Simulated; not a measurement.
`C[C](C)([GaH2])CO` + `[SiH3][GeH3]` → `O[CH2][GeH2][SiH3]` + `C[CH](C)[GaH2]`  (formal exchange of groups at a C–C bond)

Computed with an electronic-structure code on PBE0-D4/def2-TZVP structures; ΔE is electronic, products minus reactants. CBS: MP2 limit from def2 TZ/QZ plus the TZ coupled-cluster correction, frozen cores. DFT in def2-TZVPP. B3LYP here is the variant with VWN-RPA as its local correlation; programs differ in this. For Ga, Ge outer-core shells are correlated without core-valence functions, which leaves a few kJ/mol of doubt a bond. Scalar relativity is left out up to krypton. One conformer a species, not always the lowest. Close contacts that the SMILES don't draw, and that count in the energies: O···Ga 2.22 Å in `C[C](C)([GaH2])CO`.

`C[C](C)([GaH2])CO`:

Z-matrix (Å, degrees):
```
C
C 1 1.523
H 1 1.099 2 111.1
H 1 1.093 2 112.0 3 120.5
H 1 1.093 2 111.3 3 -119.6
C 2 1.518 1 111.0 3 57.0
Ga 2 2.028 1 111.8 3 -169.2
C 2 1.517 1 110.8 3 -67.7
H 6 1.093 2 110.9 1 58.4
H 6 1.099 2 111.7 1 -60.4
H 6 1.094 2 112.1 1 178.6
O 7 2.219 2 67.0 1 94.2
H 7 1.581 2 117.3 1 -173.6
H 7 1.573 2 121.3 1 -2.6
H 8 1.098 2 114.5 1 32.8
H 8 1.095 2 110.9 1 156.9
H 12 0.961 7 129.3 2 135.2
```

`[SiH3][GeH3]`:

```xyz
8

Si    1.039    0.588   -0.121
Ge   -1.020   -0.577    0.119
H     0.789    2.047   -0.257
H     1.759    0.110   -1.331
H     1.898    0.357    1.070
H    -1.770   -0.096    1.372
H    -0.774   -2.089    0.253
H    -1.922   -0.340   -1.104
```

`O[CH2][GeH2][SiH3]`:

Z-matrix (Å, degrees):
```
C
Ge 1 1.973
O 1 1.414 2 108.3
H 1 1.098 2 108.4 3 -121.7
H 1 1.098 2 108.4 3 121.7
Si 2 2.383 1 109.9 3 -179.8
H 2 1.539 1 109.0 3 59.4
H 2 1.539 1 109.0 3 -59.0
H 3 0.961 1 108.7 2 -180.0
H 6 1.487 2 110.6 1 -180.0
H 6 1.488 2 110.4 1 -59.8
H 6 1.488 2 110.4 1 59.9
```

`C[CH](C)[GaH2]`:

```xyz
13

C    -0.922   -1.073   -0.404
C    -0.304    0.227    0.097
C     0.471    0.023    1.394
Ga    0.758    1.164   -1.296
H    -0.155   -1.820   -0.632
H    -1.581   -1.516    0.353
H    -1.512   -0.928   -1.313
H    -1.124    0.933    0.302
H    -0.170   -0.405    2.175
H     0.884    0.958    1.780
H     1.308   -0.669    1.256
H     0.429    0.958   -2.825
H     1.920    2.148   -0.887
```

```tsv
level	ΔE (kJ/mol)	difference from CCSD(T)/CBS
r2SCAN-D4	41.6	3.0
ωB97X-V	39.7	1.1
ωB97M-V	40.6	2.0
PBE0	31.4	-7.2
B3LYP	23.1	-15.5
HF/def2-TZVPP	26.3	-12.3
MP2/def2-TZVPP	44.5	5.9
CCSD(T)/def2-TZVPP	43.6	5.0
HF/CBS(def2)	25.1	-13.5
MP2/CBS(def2)	39.5	0.9
CCSD(T)/CBS	38.6	0
```

Largest T1 diagnostic among the species: 0.012.

The D4 term adds +9.7 kJ/mol with B3LYP and +5.2 kJ/mol with PBE0; it sums over pairs of atoms, weighted by their polarisabilities, and B3LYP, whose exchange is more repulsive, gets the larger term. From PBE to PBE0 (25 % exact exchange), in def2-TZVPP and without D4, ΔE moves by +3.5 kJ/mol. In def2-TZVPP, CCSD(T) changes the Hartree–Fock value by +17.3 kJ/mol (the triples alone add +3.3 kJ/mol) and MP2 changes it by +18.2 kJ/mol.

CCSD(T)/CBS has its own doubt, a few kJ/mol and more with outer-core shells, so smaller differences from it don't rank the levels.

Wall-clock times of runs on species here (8 to 17 atoms): PBE0-D4/def2-TZVPP single point (4 runs), 0.8 to 4.4 s each on 2 to 4 threads, plus one NVIDIA H100 GPU for one of the runs; r2SCAN-D4/def2-TZVPP single point (4 runs), 1.4 to 11 s each on 2 to 4 threads, plus one NVIDIA H100 GPU for one of the runs; B97M-V/def2-TZVPP single point (3 runs), 2.5 to 9 s each on 2 to 4 threads, plus one NVIDIA H100 GPU for one of the runs; wB97M-V/def2-TZVPP single point (4 runs), 3.4 to 15 s each on 2 to 4 threads, plus one NVIDIA H100 GPU for one of the runs; PBE0-D4/def2-TZVP vibrational analysis (2 runs), 26 s to 2.5 min each on 2 to 4 threads; CCSD(T)/def2-TZVPP single point (4 runs), 10 s to 4.4 min each on 2 to 4 threads, plus one NVIDIA H100 GPU for one of the runs. They ran on AMD EPYC 7R13 or Arm Neoverse V2 (where recorded). Some hosts and some GPUs were shared with other jobs. The program was a development build.
